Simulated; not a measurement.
NbS(OiPr)3 (C₉H₂₁NbO₃S) was relaxed with PBE-D4 (def2-SVP) in these states: charge +1 doublet, neutral singlet. The geometries follow in no particular order.

In the def2 sets Nb takes a core potential; there is no spin–orbit coupling.

A:

Cartesian coordinates in Å:
```
Nb 0.192 -0.274 -0.142
S -0.854 1.560 0.434
O 2.055 0.044 -0.152
C 3.083 0.997 0.135
C 3.040 1.374 1.614
C 2.943 2.202 -0.793
H 4.045 0.476 -0.083
H 2.080 1.876 1.852
H 3.870 2.064 1.869
H 3.132 0.471 2.250
H 2.975 1.884 -1.854
H 1.976 2.714 -0.608
H 3.764 2.927 -0.623
O -0.373 -0.805 -1.865
C -1.274 -0.529 -2.942
C -0.952 0.835 -3.547
C -2.716 -0.640 -2.449
H -1.085 -1.322 -3.702
H -1.108 1.634 -2.792
H -1.605 1.043 -4.418
H 0.102 0.874 -3.886
H -2.903 -1.639 -2.007
H -2.914 0.131 -1.676
H -3.429 -0.491 -3.285
O -0.215 -1.632 1.108
C -0.937 -1.955 2.299
C -2.435 -1.786 2.056
C -0.421 -1.108 3.460
H -0.717 -3.028 2.503
H -2.667 -0.725 1.827
H -3.016 -2.089 2.951
H -2.765 -2.410 1.201
H 0.670 -1.253 3.596
H -0.610 -0.032 3.261
H -0.928 -1.385 4.406
```

B:

```xyz
35

Nb   -0.0901    0.3286   -0.0822
S    -1.0866    2.2943   -0.8195
O     1.3035    0.7329    1.0400
C     2.3117    1.3728    1.8661
C     1.6124    2.1128    2.9978
C     3.1771    2.2552    0.9775
H     2.9150    0.5324    2.2739
H     0.9827    2.9355    2.6019
H     2.3676    2.5552    3.6770
H     0.9798    1.4268    3.5945
H     3.6421    1.6687    0.1609
H     2.5799    3.0799    0.5381
H     3.9919    2.7043    1.5791
O     0.5120   -0.4643   -1.6297
C     0.9299   -1.1841   -2.8111
C     1.7822   -0.2502   -3.6628
C    -0.3006   -1.7407   -3.5124
H     1.5621   -2.0182   -2.4286
H     1.1786    0.6058   -4.0264
H     2.1677   -0.8017   -4.5426
H     2.6496    0.1342   -3.0921
H    -0.8873   -2.3946   -2.8372
H    -0.9513   -0.9189   -3.8739
H     0.0092   -2.3463   -4.3865
O    -1.4483   -0.5263    0.8190
C    -2.4792   -1.2983    1.4731
C    -3.4857   -1.7610    0.4293
C    -3.0655   -0.4568    2.6002
H    -1.9463   -2.1769    1.9043
H    -4.0029   -0.8934   -0.0278
H    -4.2489   -2.4065    0.9066
H    -2.9949   -2.3495   -0.3707
H    -2.2814   -0.1368    3.3137
H    -3.5736    0.4408    2.1934
H    -3.8124   -1.0556    3.1574
```

Q: Judge from the bond lengths which geometry belongs to which state (an estimate).

A: A is the neutral singlet (Nb1–S2 2.189 Å, Nb1–O3 1.890 Å, Nb1–O14 1.890 Å); B is the charge +1 doublet (Nb1–S2 2.324 Å, Nb1–O3 1.834 Å, Nb1–O14 1.840 Å).

Timing: of two timed runs behind this (PBE-D4/def2-SVP relaxation; inputs of 35 atoms), the shorter took 22 s of wall time and the longer 98 s, on one NVIDIA H100 GPU, with 2 threads of AMD EPYC 7R13. Launch command: `dft run in.yaml --threads 2 --pin off --events-out ev --progress --plain --max-ram 22528MiB --backend cuda --devices 0, --max-vram 18GiB`. The hosts and some GPUs were shared with other jobs. The program was a development build.
